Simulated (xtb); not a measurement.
xtb input (GFN1-xTB):

```bash
xtb mol.xyz --gfn 1 --sp --chrg 0 --uhf 0
```
mol.xyz:
```
12

C      1.36890104    -0.78767273    -0.20575247
C      0.31369595     0.26742299    -0.01218699
F      0.66521317     1.41081538    -0.70185638
F      0.26941409     0.62706014     1.31379288
C     -1.08860179    -0.09777161    -0.47035107
O     -1.45156951    -1.32835526     0.12982546
H      1.09225876    -1.68395711     0.34523785
H      2.32178891    -0.40857192     0.16091230
H      1.45970645    -1.03200985    -1.26360670
H     -1.75163970     0.71994439    -0.17354091
H     -1.07936769    -0.16804281    -1.56360020
H     -2.40580724    -1.43327202     0.07830890
```

Output:

```
           -------------------------------------------------
          |                Calculation Setup                |
           -------------------------------------------------

           -------------------------------------------------
          |                 G F N 1 - x T B                 |
           -------------------------------------------------

        Reference                      10.1021/acs.jctc.7b00118
      * Hamiltonian:
        H0-scaling (s, p, d)           1.850000    2.250000    2.000000
        zeta-weighting                 0.000000
      * Dispersion:
        s8                             2.400000
        a1                             0.630000
        a2                             5.000000
        s9                             0.000000
      * Repulsion:
        kExp                           1.500000
        rExp                           1.000000
      * Coulomb:
        alpha                          2.000000
        third order                    atomic
        anisotropic                    false
      * Halogen bond correction:
        rad-scale                      1.300000
        damping                        0.440000

          ...................................................
          :                      SETUP                      :
          :.................................................:
          :  # basis functions                  36          :
          :  # atomic orbitals                  36          :
          :  # shells                           24          :
          :  # electrons                        38          :
          :  # halogen bonds                     0          :
          :  max. iterations                   250          :
          :  Hamiltonian                  GFN1-xTB          :
          :  restarted?                      false          :
          :  GBSA solvation                  false          :
          :  PC potential                    false          :
          :  electronic temp.          300.0000000     K    :
          :  accuracy                    1.0000000          :
          :  -> integral cutoff          0.2500000E+02      :
          :  -> integral neglect         0.1000000E-07      :
          :  -> SCF convergence          0.1000000E-05 Eh   :
          :  -> wf. convergence          0.2000000E-04 e    :
          :  Broyden damping             0.4000000          :
          :  net charge                          0          :
          :  unpaired electrons                  0          :
          ...................................................

 iter      E             dE          RMSdq      gap      omega  full diag
   1    -24.6457636 -0.246458E+02  0.708E+00    8.09       0.0  T
   2    -24.7211672 -0.754036E-01  0.418E+00    9.03       1.0  T
   3    -24.7212390 -0.718838E-04  0.117E+00    9.15       1.0  T
   4    -24.7226151 -0.137603E-02  0.967E-02    9.20       1.0  T
   5    -24.7226658 -0.506783E-04  0.289E-02    9.18       1.0  T
   6    -24.7226688 -0.309561E-05  0.319E-03    9.17       9.0  T
   7    -24.7226689 -0.717013E-07  0.138E-03    9.17      20.9  T
   8    -24.7226689 -0.255170E-07  0.457E-04    9.17      63.2  T
   9    -24.7226689 -0.293536E-08  0.329E-05    9.17     878.2  T
  10    -24.7226689 -0.103633E-10  0.665E-06    9.17    4343.2  T

   *** convergence criteria satisfied after 10 iterations ***

         #    Occupation            Energy/Eh            Energy/eV
      -------------------------------------------------------------
         1        2.0000           -0.8637822             -23.5047
       ...           ...                  ...                  ...
        13        2.0000           -0.5448472             -14.8260
        14        2.0000           -0.5372885             -14.6204
        15        2.0000           -0.5320729             -14.4784
        16        2.0000           -0.5280190             -14.3681
        17        2.0000           -0.5165067             -14.0549
        18        2.0000           -0.4854740             -13.2104
        19        2.0000           -0.4783826             -13.0175 (HOMO)
        20                         -0.1413700              -3.8469 (LUMO)
        21                         -0.1379734              -3.7544
        22                         -0.1206260              -3.2824
        23                         -0.0925334              -2.5180
        24                         -0.0717539              -1.9525
       ...                                ...                  ...
        36                          0.4240283              11.5384
      -------------------------------------------------------------
                  HL-Gap            0.3370126 Eh            9.1706 eV
             Fermi-level           -0.3098763 Eh           -8.4322 eV

 SCC (total)                   0 d,  0 h,  0 min,  0.010 sec
 SCC setup                      ...        0 min,  0.000 sec (  0.987%)
 Dispersion                     ...        0 min,  0.000 sec (  0.533%)
 classical contributions        ...        0 min,  0.000 sec (  0.215%)
 integral evaluation            ...        0 min,  0.002 sec ( 23.603%)
 iterations                     ...        0 min,  0.003 sec ( 26.284%)
 molecular gradient             ...        0 min,  0.005 sec ( 46.515%)
 printout                       ...        0 min,  0.000 sec (  1.743%)

         :::::::::::::::::::::::::::::::::::::::::::::::::::::
         ::                     SUMMARY                     ::
         :::::::::::::::::::::::::::::::::::::::::::::::::::::
         :: total energy             -24.577051468739 Eh    ::
         :: gradient norm              0.026239048312 Eh/a0 ::
         :: HOMO-LUMO gap              9.170579834790 eV    ::
         ::.................................................::
         :: SCC energy               -24.722668949972 Eh    ::
         :: -> electrostatic           0.088102280671 Eh    ::
         :: repulsion energy           0.148923298636 Eh    ::
         :: dispersion energy         -0.003305817404 Eh    ::
         :: halogen bond corr.         0.000000000000 Eh    ::
         :: add. restraining           0.000000000000 Eh    ::
         :: total charge              -0.000000000000 e     ::
         :::::::::::::::::::::::::::::::::::::::::::::::::::::

           -------------------------------------------------
          |                Property Printout                |
           -------------------------------------------------

    * Orbital Energies and Occupations

         #    Occupation            Energy/Eh            Energy/eV
      -------------------------------------------------------------
         1        2.0000           -0.8637822             -23.5047
       ...           ...                  ...                  ...
         7        2.0000           -0.6306467             -17.1608
         8        2.0000           -0.6101094             -16.6019
         9        2.0000           -0.6076780             -16.5358
        10        2.0000           -0.5897371             -16.0476
        11        2.0000           -0.5810801             -15.8120
        12        2.0000           -0.5499143             -14.9639
        13        2.0000           -0.5448472             -14.8260
        14        2.0000           -0.5372885             -14.6204
        15        2.0000           -0.5320729             -14.4784
        16        2.0000           -0.5280190             -14.3681
        17        2.0000           -0.5165067             -14.0549
        18        2.0000           -0.4854740             -13.2104
        19        2.0000           -0.4783826             -13.0175 (HOMO)
        20                         -0.1413700              -3.8469 (LUMO)
Note: The following floating-point exceptions are signalling: IEEE_DENORMAL
normal termination of xtb
        21                         -0.1379734              -3.7544
        22                         -0.1206260              -3.2824
        23                         -0.0925334              -2.5180
        24                         -0.0717539              -1.9525
        25                         -0.0702359              -1.9112
        26                         -0.0497792              -1.3546
        27                         -0.0275225              -0.7489
        28                          0.0630101               1.7146
        29                          0.1058451               2.8802
        30                          0.1319421               3.5903
       ...                                ...                  ...
        36                          0.4240283              11.5384
      -------------------------------------------------------------
                  HL-Gap            0.3370126 Eh            9.1706 eV
             Fermi-level           -0.3098763 Eh           -8.4322 eV

  Mulliken/CM5 charges         n(s)   n(p)   n(d)
     1C    -0.10483 -0.24574   1.011  3.093  0.000
     2C     0.44931  0.46696   1.063  2.488  0.000
     3F    -0.29004 -0.31486   1.835  5.455  0.000
     4F    -0.27520 -0.29913   1.831  5.444  0.000
     5C     0.18182  0.10537   0.991  2.827  0.000
     6O    -0.56447 -0.78008   1.690  4.875  0.000
     7H     0.06832  0.12488   0.932  0.000  0.000
     8H     0.06224  0.11626   0.938  0.000  0.000
     9H     0.05007  0.10392   0.950  0.000  0.000
    10H     0.04139  0.10523   0.959  0.000  0.000
    11H     0.03049  0.09371   0.970  0.000  0.000
    12H     0.35089  0.52347   0.649  0.000  0.000

Wiberg/Mayer (AO) data.
largest (>0.10) Wiberg bond orders for each atom

 ---------------------------------------------------------------------------
     #   Z sym  total        # sym  WBO       # sym  WBO       # sym  WBO
 ---------------------------------------------------------------------------
     1   6 C    3.990 --     2 C    0.997     9 H    0.982     8 H    0.980
                             7 H    0.977
     2   6 C    3.788 --     1 C    0.997     5 C    0.970     4 F    0.906
                             3 F    0.891
     3   9 F    1.004 --     2 C    0.891
     4   9 F    1.019 --     2 C    0.906
     5   6 C    3.927 --    11 H    0.970    10 H    0.970     2 C    0.970
                             6 O    0.966
     6   8 O    1.903 --     5 C    0.966    12 H    0.874
     7   1 H    1.004 --     1 C    0.977
     8   1 H    1.002 --     1 C    0.980
     9   1 H    1.002 --     1 C    0.982
    10   1 H    1.012 --     5 C    0.970
    11   1 H    1.015 --     5 C    0.970
    12   1 H    0.887 --     6 O    0.874
 ---------------------------------------------------------------------------

Topologies differ in total number of bonds
Writing topology from bond orders to xtbtopo.mol

 dipole moment from electron density (au)
     X       Y       Z
  -0.8690  -0.4905  -0.7772  total (Debye):    3.215

           -------------------------------------------------
          | TOTAL ENERGY              -24.577051468739 Eh   |
          | GRADIENT NORM               0.026239048312 Eh/α |
          | HOMO-LUMO GAP               9.170579834790 eV   |
           -------------------------------------------------

------------------------------------------------------------------------
------------------------------------------------------------------------
 total:
 SCF:
```
